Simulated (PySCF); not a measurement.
CH3N2S, charge -1, singlet, at a GFN2-xTB geometry (a state made from the parent by changing its charge) (in this run its highest filled SCF level lies above zero, so its values depend strongly on the basis, on diffuse functions most of all); PBE/6-31G (PySCF).

PySCF was given this input:
```python
from pyscf import gto, scf, dft

mol = gto.M(
    atom='''
N     0.915938   -1.019820    0.875648
C     0.032541   -0.309815    0.269274
N    -1.306982   -0.640045    0.523383
S     0.251260    1.008740   -0.793753
H     1.858249   -0.677639    0.693336
H    -1.419862   -1.594273    0.841092
H    -1.916481   -0.389977   -0.243255
''',
    basis='6-31g',
    charge=-1,
    spin=0,
    verbose=4,
    symmetry=True,
)

mf = dft.RKS(mol)
mf.xc = 'pbe'
mf.kernel()
mf.analyze()
```

What the program printed (banner, timings and long lists left out):

```
PySCF version 2.14.0

[INPUT] verbose = 4
[INPUT] num. atoms = 7
[INPUT] num. electrons = 40
[INPUT] charge = -1
[INPUT] spin (= nelec alpha-beta = 2S) = 0
[INPUT] symmetry True subgroup None
[INPUT] Mole.unit = angstrom
[INPUT] Symbol           X                Y                Z      unit          X                Y                Z       unit  Magmom
[INPUT]  1 N      0.915938000000  -1.019820000000   0.875648000000 AA    1.730871967082  -1.927180496354   1.654734901523 Bohr   0.0
[INPUT]  2 C      0.032541000000  -0.309815000000   0.269274000000 AA    0.061493577819  -0.585465499282   0.508854112466 Bohr   0.0
[INPUT]  3 N     -1.306982000000  -0.640045000000   0.523383000000 AA   -2.469838029736  -1.209509757397   0.989050528253 Bohr   0.0
[INPUT]  4 S      0.251260000000   1.008740000000  -0.793753000000 AA    0.474812586058   1.906242330894  -1.499975780552 Bohr   0.0
[INPUT]  5 H      1.858249000000  -0.677639000000   0.693336000000 AA    3.511581681247  -1.280552121324   1.310215152301 Bohr   0.0
[INPUT]  6 H     -1.419862000000  -1.594273000000   0.841092000000 AA   -2.683150314677  -3.012739337789   1.589433525563 Bohr   0.0
[INPUT]  7 H     -1.916481000000  -0.389977000000  -0.243255000000 AA   -3.621624212933  -0.736949724880  -0.459685328431 Bohr   0.0

nuclear repulsion = 147.668836537248
point group symmetry = C1
symmetry origin: [0. 0. 0.]
symmetry axis x: [1. 0. 0.]
symmetry axis y: [0. 1. 0.]
symmetry axis z: [0. 0. 1.]
num. orbitals of irrep A = 46
number of shells = 28
number of NR pGTOs = 124
number of NR cGTOs = 46
basis = 6-31g
ecp = {}

******** <class 'pyscf.dft.rks.RKS'> ********
method = RKS
initial guess = minao
damping factor = 0
level_shift factor = 0
DIIS = <class 'pyscf.scf.diis.CDIIS'>
diis_start_cycle = 1
diis_space = 8
diis_damp = 0
SCF conv_tol = 1e-09
SCF conv_tol_grad = None
SCF max_cycles = 50
direct_scf = True
direct_scf_tol = 1e-13
XC library pyscf.dft.libxc version 7.1.2
    S. Lehtola, C. Steigemann, M. J. T. Oliveira, and M. A. L. Marques,  SoftwareX 7, 1–5 (2018)
XC functionals = pbe
    J. P. Perdew, K. Burke, and M. Ernzerhof,  Phys. Rev. Lett. 77, 3865 (1996)
    J. P. Perdew, K. Burke, and M. Ernzerhof,  Phys. Rev. Lett. 78, 1396 (1997)
    J. P. Perdew, K. Burke, and M. Ernzerhof,  Phys. Rev. Lett. 77, 3865 (1996)
    J. P. Perdew, K. Burke, and M. Ernzerhof,  Phys. Rev. Lett. 78, 1396 (1997)
radial grids:
    Treutler-Ahlrichs [JCP 102, 346 (1995); DOI:10.1063/1.469408] (M4) radial grids

becke partition: Becke, JCP 88, 2547 (1988); DOI:10.1063/1.454033
pruning grids: <function nwchem_prune>
grids dens level: 3
symmetrized grids: True
atomic radii adjust function: <function treutler_atomic_radii_adjust>
small_rho_cutoff = 0
Set gradient conv threshold to 3.16228e-05
Initial guess from minao.
tot grids = 90232
init E= -547.623206261379
  HOMO = -0.263200145932232  LUMO = -0.0538191272642388  gap/eV = 5.69755
cycle= 1 E= -547.085588708  delta_E= 0.538  |g|= 0.646  |ddm|= 2.94
  HOMO = 0.147320587196898  LUMO = 0.249758928728881  gap/eV = 2.78749
cycle= 2 E= -546.878147627445  delta_E= 0.207  |g|= 1.13  |ddm|= 2.53
  HOMO = 0.0713612114990605  LUMO = 0.224684735354197  gap/eV = 4.17215
cycle= 3 E= -547.172621742113  delta_E= -0.294  |g|= 0.327  |ddm|= 1.67
  HOMO = 0.0457029329354679  LUMO = 0.215997159434259  gap/eV = 4.63394
cycle= 4 E= -547.203262855153  delta_E= -0.0306  |g|= 0.0483  |ddm|= 0.464
  HOMO = 0.043527289930936  LUMO = 0.210085087708652  gap/eV = 4.53227
cycle= 5 E= -547.203562770636  delta_E= -0.0003  |g|= 0.0314  |ddm|= 0.0859
  HOMO = 0.0453119200904448  LUMO = 0.213295689604338  gap/eV = 4.57107
cycle= 6 E= -547.203828012404  delta_E= -0.000265  |g|= 0.00358  |ddm|= 0.0504
  HOMO = 0.0454384423023739  LUMO = 0.212987262846195  gap/eV = 4.55924
cycle= 7 E= -547.203831935863  delta_E= -3.92e-06  |g|= 0.00183  |ddm|= 0.0106
  HOMO = 0.0453070803536739  LUMO = 0.213042763866902  gap/eV = 4.56432
cycle= 8 E= -547.203832871956  delta_E= -9.36e-07  |g|= 0.00019  |ddm|= 0.00276
  HOMO = 0.0453200126318032  LUMO = 0.213043003009114  gap/eV = 4.56398
cycle= 9 E= -547.203832884469  delta_E= -1.25e-08  |g|= 3.35e-05  |ddm|= 0.000507
  HOMO = 0.0453187125718475  LUMO = 0.213042112372654  gap/eV = 4.56399
cycle= 10 E= -547.20383288484  delta_E= -3.71e-10  |g|= 2.15e-06  |ddm|= 7.56e-05
  HOMO = 0.0453183963432524  LUMO = 0.21304161521061  gap/eV = 4.56398
Extra cycle  E= -547.203832884839  delta_E= 6.82e-13  |g|= 2.59e-06  |ddm|= 1.55e-05
converged SCF energy = -547.203832884839
**** SCF Summaries ****
Total Energy =                        -547.203832884839358
Nuclear Repulsion Energy =             147.668836537248040
One-electron Energy =                -1054.306617821610416
Two-electron Energy =                  359.433948399523047
Two-electron Coulomb Energy =          405.433161887809490
DFT Exchange-Correlation Energy =      -45.999213488286443
HOMO-LUMO gap [eV] =                     4.563981253116610
**** MO energy ****
MO #1   energy= -87.7684048820832  occ= 2
MO #2   energy= -13.8096098123988  occ= 2
MO #3   energy= -13.7471798230753  occ= 2
MO #4   energy= -9.76373616936701  occ= 2
MO #5   energy= -7.39740093441507  occ= 2
MO #6   energy= -5.42205967468228  occ= 2
MO #7   energy= -5.41272168871822  occ= 2
MO #8   energy= -5.41098561633212  occ= 2
MO #9   energy= -0.669729848452749 occ= 2
MO #10  energy= -0.575522293835386 occ= 2
MO #11  energy= -0.426678034963811 occ= 2
MO #12  energy= -0.319776779456063 occ= 2
MO #13  energy= -0.268431284388101 occ= 2
MO #14  energy= -0.199594069611179 occ= 2
MO #15  energy= -0.131090672331479 occ= 2
MO #16  energy= -0.125332355779699 occ= 2
MO #17  energy= -0.00826352463636337 occ= 2
MO #18  energy= -0.0021115609572202 occ= 2
MO #19  energy= 0.0383135578438529 occ= 2
MO #20  energy= 0.0453183963432524 occ= 2
MO #21  energy= 0.21304161521061   occ= 0
MO #22  energy= 0.240638759219638  occ= 0
MO #23  energy= 0.264315533085268  occ= 0
MO #24  energy= 0.303345851253045  occ= 0
MO #25  energy= 0.323399042841652  occ= 0
MO #26  energy= 0.435356889902294  occ= 0
MO #27  energy= 0.488959601800662  occ= 0
MO #28  energy= 0.524795874294991  occ= 0
 ** Mulliken pop on meta-lowdin orthogonal AOs  **
 ** Mulliken pop  **
 ** Mulliken atomic charges  **
charge of    0N =     -0.54394
charge of    1C =      0.07376
charge of    2N =     -0.42410
charge of    3S =     -0.66842
charge of    4H =      0.17355
charge of    5H =      0.18645
charge of    6H =      0.20270

WARN: System has nonzero charge -1; the dipole moment is origin-dependent.
Location of origin: [0. 0. 0.]

Dipole moment(X, Y, Z, Debye): -1.86654, -2.22705,  0.07729
```
